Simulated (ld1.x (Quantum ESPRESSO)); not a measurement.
# Pseudopotential generation for Ra: RRKJ, revPBE, scalar-relativistic.

ld1.x (Quantum ESPRESSO) 7.5 input, shortened:

```
&input
   title='Ra', zed=88., rel=1, dft='REVPBE', iswitch=3,
   config='[Rn] 6d0 7s2 7p0'
 /
 &inputp
   pseudotype=2, tm=.false., lloc=-1, rcloc=2.15,
   nlcc=.true.
 /
3
6S  1  0   2.00   0.00  2.40  2.40  0.0
6P  2  1   6.00   0.00  2.80  2.80  0.0
6D  3  2   0.00   0.00  2.85  2.85  0.0
 &test
   configts(1)='6s2 6p6 6d0 7s2 7p0'
 /
```

Occupied shells without a wave of their own: 7s. They enter only through the test configuration that unscreens the potential, and ld1.x also counts them in the model core charge.

* Cutoffs needed: 18 Ry and 30 Ry (the cutoffs (Ry, on a coarse ladder) from which the occupation-weighted sum of valence levels, in a spherical-Bessel basis at the reference potential, stays within 10 and 1 mRy of its value at 400 Ry)
* Ghost test: no extra level below or beside the all-electron valence levels (s, p, d, f tested) (spherical-Bessel basis up to 400 Ry, 20 bohr box)
* Largest excitation error: -1125 meV (all-electron minus pseudo) for 6s2 6p6 6d0 7s0 7p0, out of 7 test configurations

ld1.x takes every shell without a wave as core, so the model core holds the 7s electrons as well and exchange and correlation see them twice. This cancels in the reference configuration, but the file is broken for other ones, and its errors say nothing about a proper core correction.

The calculation behind this needed 2.3 s of wall time on one thread (processor not recorded).
